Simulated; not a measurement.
Hf II, 71 electrons, occupied as [Xe] 4f14 5d1 5f2 (not the ground configuration).

Method: scalar-relativistic Kohn-Sham, revPBE, spin-polarised, spherical densities, finite nucleus; open shells are filled with parallel spins first (spin-orbit coupling, left out, can overturn this in heavy ions); Fermi nuclear charge, rms radius 5.347 fm; computed with a radial shooting solver on a logarithmic mesh with Libxc functionals.

Energy parts (eV):
| part | energy |
|---|---|
| total | -410222.09 |
| kinetic | 449330.12 |
| electron-nucleus | -1010659.87 |
| Hartree | 159472.76 |
| exchange-correlation | -8365.11 |

Orbitals (lengths in bohr, moments of r in powers of bohr; <r^-3> diverges for s and p1/2):
\begin{tabular}{lrrrr}
orbital & occ. & eigenvalue (eV) & <r^-3> & <r> \\ \hline
1s up & 1 & -65284.83 & - & 0.01899 \\
1s down & 1 & -65284.83 & - & 0.01899 \\
2s up & 1 & -11180.35 & - & 0.08038 \\
2s down & 1 & -11180.31 & - & 0.08038 \\
2p up & 3 & -9820.754 & 17780 & 0.07173 \\
2p down & 3 & -9820.723 & 17780 & 0.07173 \\
3s up & 1 & -2561.102 & - & 0.2087 \\
3s down & 1 & -2561.098 & - & 0.2087 \\
3p up & 3 & -2154.759 & 3922 & 0.2085 \\
3p down & 3 & -2154.754 & 3922 & 0.2085 \\
3d up & 5 & -1673.477 & 510.0 & 0.1890 \\
3d down & 5 & -1673.456 & 510.0 & 0.1890 \\
4s up & 1 & -530.0732 & - & 0.4683 \\
4s down & 1 & -530.0491 & - & 0.4683 \\
4p up & 3 & -396.7510 & 898.9 & 0.4977 \\
4p down & 3 & -396.7304 & 898.8 & 0.4977 \\
4d up & 5 & -224.3332 & 99.12 & 0.5352 \\
4d down & 5 & -224.3073 & 99.12 & 0.5352 \\
4f up & 7 & -34.4768 & 15.55 & 0.6749 \\
4f down & 7 & -34.3663 & 15.61 & 0.6719 \\
5s up & 1 & -84.7553 & - & 1.132 \\
5s down & 1 & -84.2917 & - & 1.129 \\
5p up & 3 & -53.1418 & 120.6 & 1.325 \\
5p down & 3 & -52.4613 & 122.3 & 1.320 \\
5d up & 1 & -17.9307 & 6.436 & 1.961 \\
5d down & 0 & -17.0319 & 6.453 & 1.969 \\
5f up & 2 & -3.3703 & 0.04945 & 6.369 \\
\end{tabular}

The highest occupied level is 5f up at -3.370 eV. The configuration is held as typed, so some empty levels lie below it. Summed over all electrons, <r^2> = 125.0 bohr^2, which gives a Langevin (diamagnetic) susceptibility term of -99 x 10^-6 cm^3/mol.

Time and hardware: the calculation behind this took 0.42 s (wall time) on one thread (processor not recorded).
